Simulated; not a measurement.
All-electron atom: Ti4+ in [Ne] 3s2 3p5 3d1 (not the ground configuration).

Calculated with a radial shooting solver on a logarithmic mesh with Libxc functionals: scalar-relativistic Kohn-Sham, PBEsol, spin-polarised, spherical densities, finite nucleus; open shells are filled with parallel spins first; Fermi nuclear charge, rms radius 3.5921 fm.

Energy parts (eV):
part                      energy
total                 -23073.596
kinetic                23268.528
electron-nucleus      -53902.012
Hartree                 8632.351
exchange-correlation   -1072.462

Orbitals (lengths in bohr, moments of r in powers of bohr; <r^-3> diverges for s and p1/2):
orbital,occ.,eigenvalue (eV),<r^-3>
1s up,1,-4921.367,-
1s down,1,-4920.969,-
2s up,1,-593.8237,-
2s down,1,-593.0120,-
2p up,3,-501.6902,264.7
2p down,3,-500.8439,264.9
3s up,1,-115.8580,-
3s down,1,-112.9713,-
3p up,3,-91.3896,34.30
3p down,2,-88.5836,33.92
3d up,1,-54.0846,3.106
3d down,0,-51.5258,3.058

The highest occupied level is 3d up at -54.085 eV. The density falls to 0.001 e/bohr^3 at r = 2.60 bohr.

The calculation behind this took 0.16 s on one thread (processor not recorded).
